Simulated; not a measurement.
**MP2, SCS-MP2 and SOS-MP2 from spin components**

System: disulfane (H2S2), singlet, at a GFN2-xTB geometry. Level: MP2/cc-pVDZ. Sums are taken with unrounded values, so a last digit can differ.

The input:
Input:
```yaml
crystal:
  periodic: [false, false, false]
  atoms:
    - {symbol: S, position_ang: [-0.89880885, 0.02604772, 0.48959929]}
    - {symbol: S, position_ang: [0.89707958, 0.07839641, -0.48718121]}
    - {symbol: H, position_ang: [-1.52188329, -0.85435140, -0.30564322]}
    - {symbol: H, position_ang: [1.54955162, -0.81675470, 0.26695388]}
basis:
  gaussian:
    orbitals: cc-pVDZ
magnetization: {spin_polarized: false}
correlation: {method: mp2}
```

It gave an SCF energy of -796.223163 Eh, a same-spin correlation energy of -0.063815 Eh and an opposite-spin one of -0.203954 Eh.

Problem. Work out the MP2, SCS-MP2 (6/5 and 1/3) and SOS-MP2 (1.3 and 0) correlation and total energies.

Solution. MP2: -0.203954 + (-0.063815) = -0.267769 Eh, total -796.490932 Eh, as the program printed. SCS-MP2: 1.2 × (-0.203954) + (-0.063815)/3 = -0.266017 Eh, total -796.489179 Eh. SOS-MP2: 1.3 × (-0.203954) = -0.265140 Eh, total -796.488303 Eh. Opposite spins carry 76 % of the MP2 correlation; same-spin pairs are already kept apart by exchange.
